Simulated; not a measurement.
The aim was a calculation of BrCl, charge +1, doublet, at a GFN2-xTB geometry (a state made from the parent by changing its charge; the spin is typed, not shown lowest) with B3LYP/pcseg-1 run with an electronic-structure code.

The input:
Input:
```yaml
crystal:
  periodic: [false, false, false]
  atoms:
    - {symbol: Cl, position_ang: [-0.00000000, -0.00000000, -1.39352932]}
    - {symbol: Br, position_ang: [0.00000000, 0.00000000, 0.67685710]}
basis:
  gaussian:
    orbitals: pcseg-1.json
hamiltonian:
  xc: b3lyp
total_charge: 1.5
magnetization: {spin_polarized: true, initial_magnetization: 1}
```
The basis file holds pcseg-1 in the JSON format of the Basis Set Exchange.

What the program printed (banner, timings and long lists left out):

```
Error: invalid value for `total_charge`: a molecule in open space takes a whole number
```

Question: Why isn't this the intended calculation, and what should change?

Answer: The charge isn't a whole number. The program stops before any SCF cycle: `Error: invalid value for 'total_charge': a molecule in open space takes a whole number`. Mend: a whole number.
```diff
   xc: b3lyp
-total_charge: 1.5
+total_charge: 1
 magnetization: {spin_polarized: true, initial_magnetization: 1}
```
The mended run converges to -3033.65723 Eh.
